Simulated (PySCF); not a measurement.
Symmetry of computed structures. Computed with PBE0-D3(BJ)/def2-SVP geometry optimisation, gas phase in PySCF. The symmetry is that of the one conformer found, every atom within 0.08 Å of its image; none is proved a minimum here.

Problem. Point group, rotor type and polarity of `C1C(=CBr)C=CC=1`?

Solution. Cs; near-prolate asymmetric top; symmetry number 1; 2 operations, which sort the 12 atoms into 12 sets; dipole 0.68 D, in the ab plane, which is the mirror.

Problem. Point group, rotor type and polarity of `[CH:1]1=[CH:2]/[CH2:3][CH2:4][CH2:5][CH2:6][CH2:7][CH2:8]/1` with C1–C2–C3–C4 86°, C2–C3–C4–C5 -49°, C3–C4–C5–C6 80°, C4–C5–C6–C7 -112°?

Solution. C2; asymmetric top; symmetry number 2; 2 operations, which sort the 22 atoms into 11 sets; this conformer is chiral (no improper operation); dipole 0.85 D, along b, the twofold axis; heavy atoms equivalent by symmetry: C1/C2, C3/C8, C4/C7, C5/C6.

Problem. Point group, rotor type and polarity of `[NH2:1][CH2:2][CH:3]([SiH3:4])[SiH3:5]` with H–N1–C2–C3 -69° and 174°, N1–C2–C3–Si4 -168°?

Solution. C1; asymmetric top; symmetry number 1; this conformer is chiral (no improper operation); dipole 1.32 D.

Timing: 3 timed runs behind this (PBE0-D3(BJ)/def2-SVP geometry optimisation; inputs of 12 to 22 atoms) needed 29 to 92 s of wall time each, on one thread of Arm Neoverse V2. The hosts were shared with other jobs, which can slow a run.
